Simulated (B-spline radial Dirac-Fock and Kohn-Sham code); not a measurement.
Scattering functions of Bk⁴⁰⁺

System: berkelium as Bk⁴⁰⁺ in the configuration [Kr] 4d10 4f11.

Input file task.json (cfg lists n, l and occupation; rrms is the nuclear radius in fm):

```json
{"items": [{
  "Z": 97,
  "q": 40,
  "cfg": [[1, 0, 2], [2, 0, 2], [2, 1, 6], [3, 0, 2], [3, 1, 6], [3, 2, 10], [4, 0, 2], [4, 1, 6], [4, 2, 10], [4, 3, 11]],
  "A": 247,
  "rrms": 5.8153,
  "do": ["scatter"],
  "s": [0.0, 0.07, 0.08, 0.1, 0.12, 0.14, 0.17, 0.21, 0.25, 0.31, 0.37, 0.45, 0.54, 0.65, 0.78, 0.95, 1.14, 1.38, 1.67, 2.01, 2.43, 2.93, 3.54],
  "pz": [0, 0.1, 0.14, 0.2, 0.29, 0.42, 0.6, 0.85, 1.2, 1.7, 2.5, 3.6, 5.1, 7.3, 10.0, 15.0, 21.0, 30.0, 44.0, 62.0, 89.0],
  "hv_scatter": [5000, 8047.8, 10000, 30000, 50000, 200000, 500000, 1000000]
}]}
```

Run with: `python xray_run.py task.json out`

These are calculated numbers from a radial atomic solver; the model is Dirac-Fock orbitals of the configuration average with a finite nucleus. f₀ is the Fourier transform of the spherical electron density, S the Waller-Hartree incoherent function, and s = sin θ/λ. The electron scattering factor follows from the Mott-Bethe formula f_e = 0.023934 Å⁻¹·(Z − f₀)/s².

```
s (Å⁻¹)      f₀       S  f_e (Å)
      0  57.000   0.000        –
   0.07  56.874   0.089  195.994
   0.08  56.836   0.116  150.201
    0.1  56.744   0.181   96.349
   0.12  56.632   0.261   67.095
   0.14  56.500   0.354   49.456
   0.17  56.264   0.519   33.736
   0.21  55.883   0.787   22.315
   0.25  55.427   1.107   15.920
   0.31  54.607   1.676   10.558
   0.37  53.635   2.346    7.581
   0.45  52.126   3.374    5.304
   0.54  50.176   4.681    3.843
   0.65  47.507   6.435    2.804
   0.78  44.081   8.634    2.082
   0.95  39.420  11.557    1.527
   1.14  34.342  14.706    1.154
   1.38  28.624  18.357    0.859
   1.67  23.192  22.262    0.633
   2.01  18.866  26.290    0.463
   2.43  15.696  30.644    0.330
   2.93  13.406  34.977    0.233
   3.54  11.189  39.033    0.164
```

f₀ starts at the number of electrons, 57, and has fallen to half at s ≈ 1.39 Å⁻¹. The sum of ⟨r²⟩ over the electrons is 3.486 bohr². For an ion f_e diverges as s goes to zero, because of the net charge.
